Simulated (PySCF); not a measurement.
C2H9AlClN (SMILES CNC.[AlH2][Cl]), singlet, at a GFN2-xTB geometry (such geometries of metal compounds can be far from the true shape). Base run: PBE0/6-31G, polarisability (PySCF).

Input for PySCF:
```python
from pyscf import gto, scf, dft
from pyscf.prop import polarizability

mol = gto.M(
    atom='''
Al   -0.47371196   -0.77013455   -0.54030906
H     0.57268621   -1.91376648   -0.40828582
H    -1.95176524   -1.08915128   -0.16862574
Cl   -0.18453112    0.59829782   -2.02664434
C     1.38545896    0.71558661    1.17702625
N     0.00639818    0.24024414    1.20608605
C    -0.23362360   -0.65845707    2.32862288
H     1.68175779    1.17133757    2.12642065
H     2.03823102   -0.13209520    0.96667918
H     1.50082951    1.44098103    0.37289856
H    -0.61224954    1.04516762    1.30690055
H    -0.02559240   -0.18115368    3.29035190
H     0.40476702   -1.53304539    2.21384604
H    -1.26917915   -0.99207397    2.30028901
''',
    basis='6-31g',
    verbose=4,
)

mf = dft.RKS(mol)
mf.xc = 'pbe0'
mf.kernel()
alpha = mf.Polarizability().polarizability()[2, 2]
print('alpha_zz =', alpha)
```

The base run was repeated with changes; each row names its change, and settings that it needs were set with it.

| change | alpha_zz (bohr³) | basis functions | core-seconds (rough) |
|---|---|---|---|
| base | 61.64 | 71 | 10 |
| finite field (a.u.) = 0.001; conv_tol = 1e-6 | 61.64 | 71 | 10 |
| functional = lda,vwn | 66.74 | 71 | 10 |
| functional = pbe | 65.15 | 71 | 10 |
| finite field (a.u.) = 0.005; conv_tol = 1e-11 | 61.67 | 71 | 20 |
| finite field (a.u.) = 0.05; conv_tol = 1e-11 | 64.78 | 71 | 20 |
| basis = def2-SVP | (withheld) | 123 | 30 |
| finite field (a.u.) = 0.001; conv_tol = 1e-11 | 61.64 | 71 | 20 |
| basis = 6-31+G* | (withheld) | (withheld) | 30 |
| basis = STO-3G | 29.28 | 42 | 7 |
| basis = 6-31G* | 65.29 | 96 | 40 |
| basis = cc-pVDZ | 70.42 | 123 | 30 |

**Question.** Some entries are withheld; supply them.

**Answer.** 
- basis = def2-SVP, alpha_zz (bohr³): 65.79
- basis = 6-31+G*, alpha_zz (bohr³): 73.74
- basis = 6-31+G*, basis functions: 116

Finite-field rows take the second difference of the energy in a field along z; a small field with loose convergence shows SCF noise divided by the square of the field, and a large one adds hyperpolarisability.
